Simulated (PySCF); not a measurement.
A GIAO shielding run with PySCF 2.14 (density fitting, non-relativistic, gas phase) on `FC[SiH2]CC[SiH3]`, C$_{3}$H$_{11}$FSi$_{2}$:

```
$ OMP_NUM_THREADS=1 python probes_run.py task.json out

{"job": {"kind": "nmr", "xc": "PBE0", "basis": "pcSseg-1"}, "charge": 0, "multiplicity": 1}
F      2.537035    -2.160238     0.005611
C      2.851687    -0.860403    -0.343620
Si     1.603615     0.360899     0.451884
C     -0.153968    -0.157849    -0.045983
C     -1.230695     0.751833     0.548790
Si    -2.989723     0.205021     0.071000
H      3.874019    -0.690218    -0.000153
H      2.847137    -0.828092    -1.435849
H      1.771618     0.307646     1.907350
H      1.951390     1.695608    -0.052075
H     -0.251659    -0.161089    -1.134598
H     -0.333231    -1.186092     0.277853
H     -1.055450     1.776788     0.217033
H     -1.128053     0.766345     1.635286
H     -3.112153     0.211417    -1.389309
H     -3.225009    -1.150006     0.573349
H     -3.963557     1.130460     0.651906
```

Hardware: 1 thread of an Arm Neoverse V1, shared host. The job also computes population analyses, field gradients.

Q: How large is the calculation?

A: 66 electrons, 171 basis functions and 934 auxiliary functions.

Q: How long does it take, and how much memory does it need?

A: 25 s of wall time, with 12 SCF cycles and 4 response iterations; peak memory 0.77 GiB. Times on a shared host scatter by some tens of per cent.
